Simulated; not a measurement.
Reaction (formal exchange of groups at a C–C bond): `C=C[CH2][SnH3]` + `O[SiH2]O` → `C=C[SiH](O)O` + `[CH3][SnH3]`

Gas-phase electronic energies from the program, PBE0-D4/def2-TZVP geometries. CCSD(T)/CBS is the MP2 limit (def2-TZVPP, def2-QZVPP) plus CCSD(T) − MP2 in def2-TZVPP, frozen cores. DFT in def2-TZVPP. B3LYP here is the variant with VWN-RPA as its local correlation; programs differ in this. Elements past krypton have def2 core potentials. For Sn outer-core shells are correlated without core-valence functions, which leaves a few kJ/mol of doubt a bond. One conformer a species, not always the lowest.

```json
{"level": "revPBE-D4", "ΔE (kJ/mol)": "-37.8", "difference from CCSD(T)/CBS": "3.1"}
{"level": "B3LYP-D4", "ΔE (kJ/mol)": "-40.2", "difference from CCSD(T)/CBS": "0.7"}
{"level": "r2SCAN0-D4", "ΔE (kJ/mol)": "-42.6", "difference from CCSD(T)/CBS": "-1.7"}
{"level": "CAM-B3LYP-D4", "ΔE (kJ/mol)": "-41.5", "difference from CCSD(T)/CBS": "-0.6"}
{"level": "B2PLYP", "ΔE (kJ/mol)": "-40.6", "difference from CCSD(T)/CBS": "0.3"}
{"level": "B3LYP", "ΔE (kJ/mol)": "-40.2", "difference from CCSD(T)/CBS": "0.7"}
{"level": "r2SCANh", "ΔE (kJ/mol)": "-42.4", "difference from CCSD(T)/CBS": "-1.5"}
{"level": "RPA@PBE/def2-TZVPP", "ΔE (kJ/mol)": "-38.8", "difference from CCSD(T)/CBS": "2.1"}
{"level": "SCS-MP2/def2-TZVPP", "ΔE (kJ/mol)": "-38.1", "difference from CCSD(T)/CBS": "2.8"}
{"level": "HF/CBS(def2)", "ΔE (kJ/mol)": "-42.8", "difference from CCSD(T)/CBS": "-1.9"}
{"level": "CCSD(T)/CBS", "ΔE (kJ/mol)": "-40.9", "difference from CCSD(T)/CBS": "0"}
```

Largest T1 diagnostic among the species: 0.012.

From BLYP to BHLYP (50 % exact exchange), in def2-TZVPP and without D4, ΔE moves by −3.6 kJ/mol. At CCSD(T), def2-SVP lies +7.7 kJ/mol from the extrapolated value and def2-TZVPP −0.2 kJ/mol.

CCSD(T)/CBS has its own doubt, a few kJ/mol and more with outer-core shells, so smaller differences from it don't rank the levels.

Wall-clock times of runs on species here (7 to 12 atoms): revPBE-D4/def2-TZVPP single point (4 runs), 0.7 to 1.7 s each; PBE0-D4/def2-TZVPP single point (4 runs), 0.9 to 2.5 s each; r2SCAN0-D4/def2-TZVPP single point (4 runs), 1.4 to 4 s each; CCSD(T)/def2-SVP single point (4 runs), 0.6 to 4.6 s each; MP2/def2-QZVPP single point (4 runs), 4.7 to 20 s each; PBE0-D4/def2-TZVP vibrational analysis (4 runs), 27 s to 13 min each. They ran on 2 to 4 threads of Arm Neoverse V1 or Arm Neoverse V2 (where recorded). Some hosts were shared with other jobs. The program was a development build.
